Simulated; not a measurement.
The numbers below are computed, except where a source is named.
All-electron atom: Cd in [Kr] 4d10 5s2. Level of theory: Dirac Kohn-Sham, PBE, spin-unpolarised, spherical densities, point nucleus (a radial shooting solver on a logarithmic mesh with Libxc functionals).

Unscreened Slater integrals over Kohn-Sham orbitals (eV). Large and small components are both included. Empty in this configuration: 5p1/2.

\begin{tabular}{lr}
integral & value \\ \hline
F0(5s1/2,5s1/2) & 8.5003 \\
F0(5s1/2,4d5/2) & 10.613 \\
G2(5s1/2,4d5/2) & 1.6067 \\
F0(5s1/2,4d3/2) & 10.636 \\
G2(5s1/2,4d3/2) & 1.5434 \\
F0(5s1/2,4p3/2) & 10.944 \\
G1(5s1/2,4p3/2) & 0.57674 \\
F0(5s1/2,5p1/2) & 6.6648 \\
G1(5s1/2,5p1/2) & 3.8524 \\
F0(4d5/2,4d5/2) & 19.156 \\
F2(4d5/2,4d5/2) & 9.3894 \\
F4(4d5/2,4d5/2) & 6.0982 \\
F0(4d5/2,4d3/2) & 19.305 \\
F2(4d5/2,4d3/2) & 9.4678 \\
G2(4d5/2,4d3/2) & 9.4622 \\
G4(4d5/2,4d3/2) & 6.1485 \\
F0(4d5/2,4p3/2) & 21.653 \\
F2(4d5/2,4p3/2) & 10.576 \\
G1(4d5/2,4p3/2) & 13.311 \\
G3(4d5/2,4p3/2) & 8.1162 \\
F0(4d5/2,5p1/2) & 7.4977 \\
G3(4d5/2,5p1/2) & 0.50320 \\
F0(4d3/2,4d3/2) & 19.457 \\
F2(4d3/2,4d3/2) & 9.5502 \\
F0(4d3/2,4p3/2) & 21.861 \\
F2(4d3/2,4p3/2) & 10.727 \\
G1(4d3/2,4p3/2) & 13.538 \\
G3(4d3/2,4p3/2) & 8.2602 \\
F0(4d3/2,5p1/2) & 7.5059 \\
G1(4d3/2,5p1/2) & 0.62555 \\
F0(4p3/2,4p3/2) & 25.246 \\
F2(4p3/2,4p3/2) & 13.209 \\
F0(4p3/2,5p1/2) & 7.6148 \\
G2(4p3/2,5p1/2) & 0.20692 \\
F0(5p1/2,5p1/2) & 5.6495 \\
\end{tabular}

Cost: the run behind this took 0.21 s on one thread of Arm Neoverse N1. The host was shared with other jobs, which can slow a run.
